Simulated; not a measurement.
## A geometry optimisation of CH7MgNSn with B3LYP-D3(BJ)/def2-SVP

The starting geometry of this gas-phase singlet was optimised with GFN2-xTB.

```yaml
atoms:
  - { symbol: C, position_ang: [0.0914, -0.4105, -2.0899] }
  - { symbol: Mg, position_ang: [-2.1469, -1.3034, -0.3450] }
  - { symbol: N, position_ang: [-0.4013, -0.2099, -0.7382] }
  - { symbol: Sn, position_ang: [-1.8203, 1.4923, -0.4720] }
  - { symbol: H, position_ang: [0.7118, -1.3125, -2.1489] }
  - { symbol: H, position_ang: [-0.7637, -0.5473, -2.7615] }
  - { symbol: H, position_ang: [0.6903, 0.4317, -2.4669] }
  - { symbol: H, position_ang: [0.4011, -0.1208, -0.1171] }
  - { symbol: H, position_ang: [-2.2420, -2.8400, -0.1249] }
  - { symbol: H, position_ang: [-2.0668, 0.8582, 1.2638] }
  - { symbol: H, position_ang: [-3.2359, 0.1025, -1.1227] }
```

Question: Predict what becomes of its bonds when it is optimised with B3LYP-D3(BJ)/def2-SVP.

Answer: A new bond forms, giving a structure with H10 bridging Sn4 and Mg2, H11 bridging Sn4 and Mg2, given below by its coordinates. Distances that change by over a tenth: Sn4–H11 (2.09 → 1.87 Å). Contacts that close: Mg2–H10 (2.70 → 2.13 Å).

The energy falls by 0.43 eV over 12 steps:

```tsv
step	E − E(last) (eV)
1	0.429
2	0.133
3	0.080
5	0.010
6	0.003
7	0.001
8	0.000
10	0.000
11	0.000
12	0.000
```

Final geometry (Å):

```xyz
11

C     0.1209   -0.3516   -2.1486
Mg   -2.0398   -1.3123   -0.0979
N    -0.4020   -0.2216   -0.7854
Sn   -1.8556    1.5154   -0.4483
H     0.7793   -1.2324   -2.2538
H    -0.7137   -0.4841   -2.8575
H     0.6932    0.5337   -2.4848
H     0.3811   -0.1099   -0.1384
H    -2.5695   -2.8922    0.2269
H    -2.1817    0.4624    1.0679
H    -2.9946    0.2327   -1.2034
```

Frequencies at the end are all real (lowest 153 cm⁻¹). Atoms past krypton carry core potentials, without spin–orbit terms. Run with an electronic-structure code, 35 s on 2 threads of Arm Neoverse V1 (shared host).
